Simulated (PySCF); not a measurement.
Br3Sn (SMILES [Br][Sn+]([Br])[Br]), charge +1, singlet, at a GFN2-xTB geometry (such geometries of metal compounds can be far from the true shape) (all electrons, no relativity); PySCF with TPSS/STO-3G.

A correct input:

Input for PySCF:
```python
from pyscf import gto, scf, dft

mol = gto.Mole()
mol.atom = '''
    Sn   -0.00000000    0.00000000    0.00000000
    Br   -1.99407378   -1.54743063   -0.18843106
    Br   -0.04903946    2.26951936   -1.11948875
    Br    2.04311323   -0.72208873    1.30791981
'''
mol.basis = 'sto-3g'
mol.charge = 1
mol.verbose = 4
mol.build()

mf = dft.RKS(mol)
mf.xc = 'tpss'
mf.kernel()
```

It converges to -13602.77034 Eh.

Edit:
```diff
 mf.xc = 'tpss'
+mf.disp = 'd3-bj'
 mf.kernel()
```

Q: What happens when this is run?

A: The dispersion key is misspelt. The program stops before any SCF cycle: `ValueError: Unknown dispersion version d3-bj.`.

Edit:
```diff
-    Br   -1.99407378   -1.54743063   -0.18843106
+Br   -1.99407378   -1.54743063
```

Q: Predict the outcome of the edited job.

A: The z coordinate of atom 2 was lost. The program stops before any SCF cycle: `ValueError: Coordinates error in Br   -1.99407378   -1.54743063`.

Edit:
```diff
 mol.basis = 'sto-3g'
-mol.charge = 1
+mol.charge = 2
 mol.build()
```

Q: What does the program do after this edit?

A: The charge was typed as 2. The program stops before any SCF cycle: `RuntimeError: Electron number 153 and spin 0 are not consistent`.

Edit:
```diff
 '''
-mol.basis = 'sto-3g'
+mol.basis = '6-311g**'
 mol.charge = 1
```

Q: What does the program do after this edit?

A: 6-311G** has no functions for one of the elements. The program stops before any SCF cycle: `pyscf.lib.exceptions.BasisNotFoundError: Basis set not found for Sn in 6-311g**`.
